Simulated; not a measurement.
Bh4+, configuration [Rn] 5f14 6d1 7d2 (not the ground configuration). Calculated with a radial shooting solver on a logarithmic mesh with Libxc functionals: Dirac Kohn-Sham, OLYP, spin-unpolarised, spherical densities, finite nucleus; open shells fill j = l - 1/2 first; Fermi nuclear charge, rms radius 5.97 fm (estimated from 0.836 A^(1/3) + 0.57 fm).

X-ray form factor f0, the Fourier transform of the density (f0(0) = 103):

| sin(theta)/lambda (1/angstrom) | f0 (electrons) |
|---|---|
| 0.05 | 101.801 |
| 0.1 | 98.841 |
| 0.15 | 95.167 |
| 0.2 | 91.205 |
| 0.25 | 86.947 |
| 0.3 | 82.444 |
| 0.4 | 73.506 |
| 0.5 | 65.666 |
| 0.6 | 59.171 |
| 0.8 | 49.360 |
| 1 | 42.364 |
| 1.25 | 35.937 |
| 1.5 | 30.938 |
| 2 | 23.101 |

Timing: the calculation behind this took 0.23 s (wall time) on one thread (processor not recorded).
